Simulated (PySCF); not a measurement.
From one molecule to another.

First species: C4H4P2.
Z-matrix (Å and degrees, GFN2-xTB geometry), rows numbered from 1:
```
C 
C   1  1.3707
P   2  1.7391  1  128.95
C   3  1.7391  2  102.11  1    -0.11
C   4  1.3708  3  128.93  2    -0.06
P   1  1.7390  2  128.94  3     0.16
H   1  1.0864  2  117.08  3  -179.89
H   2  1.0864  1  117.10  3   179.96
H   4  1.0865  3  113.96  2   180.00
H   5  1.0864  4  117.07  3  -179.88
```

Second species: C7H8.
SMILES: `C(C=C)C=C1C=C1`

Levels: PBE0/def2-SVPD for dipole moment, HOMO energy, LUMO energy, HOMO–LUMO gap, static isotropic polarisability and electronic spatial extent ⟨r²⟩ about the centre of nuclear charge; TDDFT PBE0/def2-SVPD for lowest singlet excitation; TDA PBE0/def2-SVPD for lowest triplet excitation (Tamm–Dancoff); GFN2-xTB for rotational constant A and rotational constant C. Geometries: GFN2-xTB. Each species is one conformer at its optimised geometry, gas phase, non-relativistic unless stated. Electronic properties by PySCF.

The conformers computed, where there is a choice (atom-mapped SMILES and torsion angles):
- `[CH2:1]=[CH:2][CH2:3][CH:4]=[C:5]1[CH:6]=[CH:7]1`: C1–C2–C3–C4 -116°, C2–C3–C4–C5 -117°

| property | column X | column Y |
| --- | --- | --- |
| dipole moment | 0.00 D | 2.35 D |
| HOMO energy | -7.06 eV | -5.92 eV |
| LUMO energy | -2.35 eV | -0.66 eV |
| HOMO–LUMO gap | 4.71 eV | 5.26 eV |
| lowest singlet excitation | 4.38 eV | 4.12 eV |
| lowest triplet excitation (Tamm–Dancoff) | 2.50 eV | 3.10 eV |
| static isotropic polarisability | 94.6 au | 84.5 au |
| electronic spatial extent ⟨r²⟩ about the centre of nuclear charge | 743 bohr² | 1059 bohr² |
| rotational constant A | 4.615 GHz | 11.464 GHz |
| rotational constant C | 1.515 GHz | 1.108 GHz |

**Question.** Which column belongs to which species?

**Answer.** Column X is the first species and column Y the second. The first has 10 atoms and 58 electrons, the second 15 and 50.

**Question.** How does each property change from the first species to the second?

**Answer.** dipole moment +2.35 D; HOMO energy +1.14 eV; LUMO energy +1.69 eV; HOMO–LUMO gap +0.55 eV; lowest singlet excitation -0.26 eV; lowest triplet excitation (Tamm–Dancoff) +0.60 eV; static isotropic polarisability -10.1 au; electronic spatial extent ⟨r²⟩ about the centre of nuclear charge +316 bohr²; rotational constant A +6.849 GHz; rotational constant C -0.407 GHz.

On the first: The polarisability is 14.02 Å³ as a volume (1 au = 0.148185 Å³), or 1.63 au for each of the 58 electrons. No computed singlet falls in the visible range (750 to 380 nm, 1.65 to 3.26 eV); S1 lies 1.12 eV above its blue end.

On the second: The principal polarisabilities are 59.7, 68.6 and 125.2 au; their mean is the isotropic value. In wavenumbers S1 is 33200 cm⁻¹ (1 eV = 8065.54 cm⁻¹).

Time and hardware: of two timed runs behind this (TDDFT PBE0/def2-SVPD; inputs of 10 to 15 atoms), the shorter took 27 s of wall time and the longer 29 s, on one thread of Arm Neoverse N1 or Arm Neoverse V1. The hosts were shared, so the times are rough.
